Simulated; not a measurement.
Reactions of C$_{2}$H$_{5}$GeNO (`[GeH3][CH]1N=CO1`).

Gas-phase electronic energies from the program, PBE0-D4/def2-TZVP geometries. CCSD(T)/CBS adds triple-zeta CCSD(T) − MP2 to the extrapolated MP2 energy (def2 sets, frozen cores). This one scheme is used for every species, atoms too. Open shells (•) are unrestricted, without spin–orbit coupling. Spin–orbit coupling would lower the free atoms: a little for C, O; clearly for Ge. Elements past krypton have def2 core potentials. For Ge, I, Se outer-core shells are correlated without core-valence functions, so the limit isn't a true one: a few kJ/mol of doubt a bond, and 10 to 20 or more in all where bonds break to atoms. Scalar relativity is left out up to krypton. Each species was taken in one conformer, which may not be the lowest.

Task: Order these by ΔE at CCSD(T)/CBS, lowest first. (Estimate.)
A. `[GeH3][CH]1N=CO1` + `O[Si](F)(Cl)Cl` → `F[Si](Cl)(Cl)[O][GeH3]` + `C1=NCO1`
B. `[GeH3][CH]1N=CO1` → 2 C• + Ge• + 5 H• + N• + O•
C. `[GeH3][CH]1N=CO1` + `[SiH3][SeH]` → `[SiH3][Se][GeH3]` + `C1=NCO1`
D. `[GeH3][CH]1N=CO1` + H₂ → `C1=NCO1` + GeH₄
E. `[GeH3][CH]1N=CO1` → `[OH][GeH2][C]1=CN1`
F. `[GeH3][CH]1N=CO1` + HI → `[GeH3][I]` + `C1=NCO1`
G. `[GeH3][CH]1N=CO1` + `C[SiH3]` → `C[SiH2]C1N=CO1` + GeH₄
H. `[GeH3][CH]1N=CO1` → `N=C1[CH2][GeH2][O]1`

Result: H (-41.2 kcal/mol), F (-23.6 kcal/mol), C (-19.0 kcal/mol), A (-14.6 kcal/mol), D (-8.4 kcal/mol), G (-2.9 kcal/mol), E (+17.8 kcal/mol), B (+864.0 kcal/mol).

Largest T1 diagnostic: 0.015, for `C1=NCO1`.

Wall-clock times of runs on species here (2 to 13 atoms): PBE0-D4/def2-TZVP relaxation (14 runs), 0.15 s to 4 min each on 2 to 4 threads, plus one NVIDIA H100 GPU for one of the runs; PBE0-D4/def2-TZVP vibrational analysis (11 runs), 0.15 s to 9.8 min each on 2 to 4 threads, plus one NVIDIA H100 GPU for one of the runs. They ran on various AMD EPYC, Arm Neoverse and Intel Xeon processors (where recorded). Some hosts and some GPUs were shared with other jobs. The program was a development build.
